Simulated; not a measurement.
Rn LIX, configuration [Ar] 3d10. Method: scalar-relativistic Kohn-Sham, PBE, spin-unpolarised, spherical densities, point nucleus; computed with a radial shooting solver on a logarithmic mesh with Libxc functionals.

Normalised radial functions P(r) = r R(r), r in bohr:

```
   r/bohr * 1s, o 3p, + 3d (the largest magnitude, 7.18, reaches the edge; | marks zero, & curves that meet)
0.0008095                             &       *
 0.001005                             &         *
 0.001247                             &          *
 0.001547                             &            *
 0.001921                             &              *
 0.002384                             &                *
 0.002958                             &                  *
 0.003672                             +o                   *
 0.004557                             +o                     *
 0.005656                             +o                       *
 0.007019                             +o                        *
 0.008711                             + o                        *
  0.01081                             + o                        *
  0.01342                             +  o                     *
  0.01665                             +   o                  *
  0.02067                             |+   o             *
  0.02565                             |+    o        *
  0.03184                             | +   o   *
  0.03951                             |  +  &
  0.04904                             |  *+o
  0.06135                             |*o   +
  0.07614                           o *       +
   0.0945                       o     *        +
   0.1173                    o        *         +
   0.1456                   o         *         +
   0.1807                    o        *       +
   0.2242                      o      *     +
   0.2783                         o   *  +
   0.3454                           o *+
   0.4286                             &
    0.532                             &
```

1s: eigenvalue -102157 eV, 0 radial nodes, <r> = 0.0150 bohr, 90 % of the charge inside 0.0276 bohr. 3p: eigenvalue -6862.3 eV, 1 radial node at r = 0.0700 bohr, <r> = 0.161 bohr, 90 % of the charge inside 0.240 bohr. 3d: eigenvalue -6154.4 eV, 0 radial nodes, <r> = 0.146 bohr, 90 % of the charge inside 0.224 bohr.

Cost: the calculation behind this needed 0.11 s of wall time on one thread (processor not recorded).
